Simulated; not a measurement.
Computed with an electronic-structure code on PBE0-D4/def2-TZVP structures; ΔE is electronic, products minus reactants. CCSD(T)/CBS is the MP2 limit (def2-TZVPP, def2-QZVPP) plus CCSD(T) − MP2 in def2-TZVPP, frozen cores. This one scheme is used for every species. Functionals use def2-TZVPP. HSE06 is defined as in plane-wave codes. Scalar relativity is left out up to krypton.

Consider the hydrogenolysis of a C–Zn bond: `F[C@H]1C[C@@H]1[ZnH]` + H₂ → `FC1CC1` + `[ZnH2]`.

| level | ΔE (kJ/mol) | difference from CCSD(T)/CBS |
| --- | --- | --- |
| B97M-V | -49.5 | -19.6 |
| r2SCAN0-D4 | -38.3 | -8.4 |
| CAM-B3LYP-D4 | -42.8 | -12.9 |
| ωB97X-V | -39.4 | -9.5 |
| BLYP | -39.6 | -9.7 |
| r2SCAN | -33.6 | -3.7 |
| PBE0 | -41.0 | -11.1 |
| HSE06 | -40.7 | -10.8 |
| BHLYP | -52.5 | -22.6 |
| LC-ωPBE | -42.1 | -12.2 |
| CCSD(T)/def2-SVP | -31.4 | -1.5 |
| MP2/def2-TZVPP | -22.4 | 7.5 |
| SCS-MP2/def2-TZVPP | -31.0 | -1.1 |
| HF/CBS(def2) | -68.4 | -38.5 |
| MP2/CBS(def2) | -19.3 | 10.6 |
| CCSD/CBS(def2) | -36.6 | -6.7 |
| CCSD(T)/CBS | -29.9 | 0 |

Largest T1 diagnostic among the species: 0.016.

In def2-TZVPP, CCSD(T) changes the Hartree–Fock value by +35.9 kJ/mol (the triples alone add +6.6 kJ/mol) and MP2 changes it by +46.6 kJ/mol. From BLYP to BHLYP (50 % exact exchange), in def2-TZVPP and without D4, ΔE moves by −12.9 kJ/mol.

CCSD(T)/CBS has its own doubt, a few kJ/mol, so smaller differences from it don't rank the levels.

Wall times of runs on species here (2 to 10 atoms): CCSD(T)/def2-QZVPP single point, 0.15 s on 2 threads; PBE0-D4/def2-TZVP vibrational analysis (4 runs), 0.15 s to 2.4 min each on 2 to 4 threads. The processor was Intel Xeon at 2.6 GHz (where recorded). Some hosts were shared, so the times are rough. The program was a development build.
